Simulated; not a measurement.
Results of a calculation; reference values are marked as such.
Correlation energies from several functionals, in hartree. Species: Cm+ [Rn] 5f7 7s2; B4+ 1s1. Level of theory: non-relativistic Kohn-Sham, exchange-only PBE, spin-polarised, spherical densities, point nucleus (a radial shooting solver on a logarithmic mesh with Libxc functionals). Every spin shell is full or empty, so the densities are truly spherical. Functionals are evaluated on that one density, not self-consistently.

functional      Cm+         B4+
PW92        -10.088   -0.040544
PZ          -10.092   -0.040750
Wigner      -5.0557           0
Chachiyo    -9.9765   -0.040119
PBEsol      -6.7072  -0.0086847
LYP         -5.1874           0
PW91        -6.4375  -0.0083007
AM05        -9.5404   -0.035387
OP (B88)    -5.0935           0
TPSS        -6.0069           0
SCAN        -6.0808           0
r2SCAN      -6.0919           0
B95         -7.5179           0

Time and hardware: of two timed runs behind this, the shorter took 0.05 s of wall time and the longer 0.34 s, on one thread (processor not recorded).
